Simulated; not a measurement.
Values are calculated unless marked as measured or tabulated.
Gd7+, configuration [Xe] 4f3 (not the ground configuration).

Level of theory: scalar-relativistic Kohn-Sham, LDA (Slater exchange, Perdew-Wang correlation), spin-polarised, spherical densities, finite nucleus; open shells are filled with parallel spins first (spin-orbit coupling, left out, can overturn this in heavy ions); Fermi nuclear charge, rms radius 5.1569 fm (a radial shooting solver on a logarithmic mesh with Libxc functionals).

Energy parts (hartree):
part                       energy
total                 -11249.9572
kinetic                12077.3416
electron-nucleus      -27192.4767
Hartree                 4101.3566
exchange-correlation    -236.1787

Orbitals (lengths in bohr, moments of r in powers of bohr; r(max) is where P^2 peaks; r(90%) holds 90 % of the orbital's charge):
orbital  occ.  eigenvalue (hartree)  r(90%)      <r>   r(max)
1s up       1             -1843.736  0.0397  0.02192  0.01393
1s down     1             -1843.736  0.0397  0.02192  0.01393
2s up       1             -308.3816   0.144  0.09337  0.07908
2s down     1             -308.3792   0.144  0.09337  0.07908
2p up       3             -275.0756   0.134  0.08241  0.06397
2p down     3             -275.0739   0.134  0.08241  0.06397
3s up       1             -72.16078   0.359   0.2448   0.2246
3s down     1             -72.10248   0.359   0.2447   0.2245
3p up       3             -61.84006   0.364   0.2433   0.2203
3p down     3             -61.78230   0.364   0.2432   0.2203
3d up       5             -48.15979   0.345   0.2214   0.1801
3d down     5             -48.11458   0.345   0.2213   0.1801
4s up       1             -18.19108   0.785   0.5474   0.5134
4s down     1             -18.07135   0.785   0.5476   0.5134
4p up       3             -14.74024   0.836   0.5766   0.5346
4p down     3             -14.62311   0.837   0.5770   0.5346
4d up       5              -9.95700   0.920   0.6168   0.5517
4d down     5              -9.84368   0.922   0.6178   0.5517
4f up       3              -4.68494    1.12   0.6988   0.5319
4f down     0              -4.57691    1.13   0.7042   0.5331
5s up       1              -5.44521    1.69    1.198    1.122
5s down     1              -5.39733    1.70    1.204    1.127
5p up       3              -4.42425    1.88    1.322    1.228
5p down     3              -4.38677    1.89    1.330    1.235

The highest occupied level is 5p down at -119.37 eV. The configuration is held as typed, so some empty levels lie below it. The density falls to 0.001 e/bohr^3 at r = 2.76 bohr. The spin density at the nucleus is -0.426 e/bohr^3 (1s 0.006, 2s -0.848, 3s -8.723, 4s 2.418, 5s 6.720). Spin moment in Bohr magnetons: 3. The electron density at the nucleus is 6.557e+05 e/bohr^3 (large components only).

Timing: the run behind this took 0.62 s (wall time) on one thread (processor not recorded).
